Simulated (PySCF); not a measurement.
# `InChI=1S/C8H9FN/c1-10-6-3-8(2-5-9)4-7-10/h2-7H,1H3/q+1/b5-2+`, charge +1

Molfile (atoms numbered from 1):
```
C8H9FN
     RDKit          3D

 19 19  0  0  0  0  0  0  0  0999 V2000
    3.1196    0.1268   -0.0793 C   0  0  0  0  0  0  0  0  0  0  0  0
    1.6722   -0.0546    0.0540 N   0  0  0  0  0  0  0  0  0  0  0  0
    0.9614    0.6768    0.9401 C   0  0  0  0  0  0  0  0  0  0  0  0
   -0.3995    0.5291    1.0664 C   0  0  0  0  0  0  0  0  0  0  0  0
   -1.0981   -0.4005    0.2651 C   0  0  0  0  0  0  0  0  0  0  0  0
   -2.5218   -0.6307    0.3249 C   0  0  0  0  0  0  0  0  0  0  0  0
   -3.3662    0.0069    1.1545 C   0  0  0  0  0  0  0  0  0  0  0  0
   -4.6402   -0.2582    1.1530 F   0  0  0  0  0  0  0  0  0  0  0  0
   -0.3184   -1.1432   -0.6488 C   0  0  0  0  0  0  0  0  0  0  0  0
    1.0400   -0.9539   -0.7320 C   0  0  0  0  0  0  0  0  0  0  0  0
    3.6230   -0.8437    0.0183 H   0  0  0  0  0  0  0  0  0  0  0  0
    3.3497    0.5674   -1.0592 H   0  0  0  0  0  0  0  0  0  0  0  0
    3.4753    0.7964    0.7110 H   0  0  0  0  0  0  0  0  0  0  0  0
    1.5249    1.3871    1.5470 H   0  0  0  0  0  0  0  0  0  0  0  0
   -0.9083    1.1516    1.8026 H   0  0  0  0  0  0  0  0  0  0  0  0
   -2.9491   -1.3773   -0.3494 H   0  0  0  0  0  0  0  0  0  0  0  0
   -3.0930    0.7755    1.8856 H   0  0  0  0  0  0  0  0  0  0  0  0
   -0.7849   -1.8816   -1.3029 H   0  0  0  0  0  0  0  0  0  0  0  0
    1.6656   -1.5150   -1.4288 H   0  0  0  0  0  0  0  0  0  0  0  0
  1  2  1  0
  2  3  2  0
  3  4  1  0
  4  5  2  0
  5  6  1  0
  6  7  2  0
  7  8  1  0
  5  9  1  0
  9 10  2  0
 10  2  1  0
  1 11  1  0
  1 12  1  0
  1 13  1  0
  3 14  1  0
  4 15  1  0
  6 16  1  0
  7 17  1  0
  9 18  1  0
 10 19  1  0
M  CHG  1   2   1
M  END
```

Level of theory: TDDFT CAM-B3LYP/aug-cc-pVDZ excited states, vertical, gas phase (PySCF 2.14.0). Geometry: PBE0-D3(BJ)/def2-SVP.

Question: Give the one- and two-photon strengths of the lowest singlets.

Answer: δ for parallel linear polarisation; σ at the peak of a Lorentzian of half width 0.1 eV, single beam; Ω is circular over linear.
| state | E (eV) | f | photon λ (nm) | δ (au) | σ (GM) | Ω | main |
| --- | --- | --- | --- | --- | --- | --- | --- |
| S1 | 4.49 | 0.505 | 553 | 771 | 5.69 | 0.76 | HOMO→LUMO 0.96 |
| S2 | 5.06 | 0.017 | 490 | 73.7 | 0.69 | 0.84 | HOMO→LUMO+1 0.58, HOMO−1→LUMO 0.38 |
| S3 | 5.80 | 0.157 | 428 | 66.3 | 0.82 | 0.96 | HOMO−1→LUMO 0.56, HOMO→LUMO+1 0.39 |
| S4 | 6.69 | 0.177 | 370 | 760 | 12.47 | 0.58 | HOMO−1→LUMO+1 0.57, HOMO−2→LUMO 0.38 |
| S5 | 6.82 | 0.000 | 363 | 0.9 | 0.01 | 1.48 | HOMO−3→LUMO 0.86 |
| S6 | 7.18 | 0.001 | 346 | 295 | 5.57 | 1.50 | HOMO→LUMO+2 0.73, HOMO→LUMO+5 0.15 |

Among these, the strongest one-photon state is S1, the strongest two-photon state S4.

Cost: the PySCF run behind this (19 atoms in its input) took 2.4 min of wall time on one thread of Arm Neoverse V2. The host was shared with other jobs.
